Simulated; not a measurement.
CH₉GePSi, SMILES `[CH3][GeH]([SiH3])[PH2]`, relaxed with RKS PBE-D4/def2-SVP from a rough embedded geometry. The force threshold is 0.03 eV/Å; the program also tests the step.

Charge 0, multiplicity 1.

Start:

```xyz
13

C     1.825   -0.507    0.057
Ge    0.140    0.041    0.725
Si   -0.825    1.392   -0.840
P    -1.194   -1.743    1.016
H     2.358   -1.180    0.844
H     1.765   -1.110   -0.878
H     2.515    0.356   -0.127
H     0.321    0.850    2.007
H    -1.014    0.609   -2.148
H    -0.001    2.556   -1.118
H    -2.171    1.816   -0.388
H    -2.409   -1.000    1.159
H    -1.311   -2.080   -0.308
```

```csv
step,energy (eV),largest force (eV/Å),largest move (Å)
1,-74836.2382,2.287,0.000
2,-74836.6026,0.850,0.194
3,-74836.6480,0.270,0.179
4,-74836.6521,0.216,0.087
5,-74836.6595,0.060,0.066
6,-74836.6628,0.012,0.045
```

End:

```xyz
13

C     1.934   -0.576    0.096
Ge    0.162    0.062    0.689
Si   -0.890    1.481   -0.929
P    -1.173   -1.835    1.112
H     2.375   -1.241    0.865
H     1.841   -1.140   -0.853
H     2.614    0.283   -0.066
H     0.315    0.807    2.050
H    -1.075    0.712   -2.212
H    -0.088    2.722   -1.231
H    -2.247    1.899   -0.428
H    -2.396   -1.075    1.199
H    -1.371   -2.100   -0.293
```

Run time 9.5 s (4 threads of an Arm Neoverse V2 on a shared host); peak host memory 0.19 GiB.
